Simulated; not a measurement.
trans-PtI2(PMe2H)2 (C₄H₁₄I₂P₂Pt). The state is a singlet with charge 0. Geometry r2SCAN-D4/def2-SVP.

```xyz
23

Pt    0.000    0.008    0.034
I    -2.399   -1.131    0.172
P     0.971   -2.035    0.519
C     0.521   -2.760    2.136
C     0.668   -3.356   -0.707
H     2.388   -1.996    0.585
H     0.791   -2.053    2.933
H     1.041   -3.717    2.298
H    -0.569   -2.912    2.158
H    -0.417   -3.524   -0.776
H     1.034   -3.022   -1.690
H     1.179   -4.287   -0.420
I     2.400    1.139   -0.135
P    -0.971    2.046   -0.468
C    -0.591    3.425    0.671
C    -0.598    2.682   -2.140
H    -2.390    2.023   -0.457
H    -0.899    3.144    1.689
H    -1.117    4.343    0.366
H     0.496    3.590    0.668
H     0.491    2.811   -2.227
H    -0.923    1.941   -2.885
H    -1.109    3.640   -2.324
```

In the def2 sets I, Pt take a core potential; there is no spin–orbit coupling.

Task: Estimate the orbital energies around the gap (eV) with PBE-D4/def2-SVP, BLYP-D4/def2-TZVP, r2SCAN-D4/def2-TZVP, PBE0-D4/def2-SVP, PBE0-D4/def2-TZVP.

Result: 
| orbital | PBE-D4/def2-SVP | BLYP-D4/def2-TZVP | r2SCAN-D4/def2-TZVP | PBE0-D4/def2-SVP | PBE0-D4/def2-TZVP |
| --- | --- | --- | --- | --- | --- |
| HOMO−5 | -6.47 | -6.34 | -6.83 | -7.41 | -7.49 |
| HOMO−4 | -5.72 | -5.67 | -6.14 | -7.16 | -7.13 |
| HOMO−3 | -5.70 | -5.60 | -6.02 | -6.84 | -6.95 |
| HOMO−2 | -5.43 | -5.36 | -5.79 | -6.53 | -6.60 |
| HOMO−1 | -5.14 | -5.07 | -5.49 | -6.29 | -6.35 |
| HOMO | -4.79 | -4.74 | -5.14 | -5.97 | -6.04 |
| LUMO | -2.41 | -2.35 | -2.41 | -1.70 | -1.72 |
| LUMO+1 | -0.97 | -1.09 | -1.08 | -0.31 | -0.52 |
| LUMO+2 | -0.01 | -0.20 | 0.05 | 0.86 | 0.55 |
| LUMO+3 | 0.20 | -0.12 | 0.34 | 1.01 | 0.60 |
| LUMO+4 | 0.71 | 0.33 | 0.61 | 1.61 | 1.08 |
| LUMO+5 | 0.82 | 0.53 | 0.73 | 1.72 | 1.29 |

Wall times with 23 atoms in the input: PBE-D4/def2-SVP single point, 4.1 s; PBE0-D4/def2-SVP single point, 7 s; BLYP-D4/def2-TZVP single point, 7.5 s; PBE0-D4/def2-TZVP single point, 18 s; r2SCAN-D4/def2-TZVP single point, 18 s. They ran on 6 threads of Intel Xeon at 2.7 GHz. Launch command: `dft run in.yaml --threads 6 --pin off --events-out ev --progress --plain --max-ram 7833MiB`. This isn't a like-for-like benchmark. The hosts were shared, so the times are rough. The program was a development build.
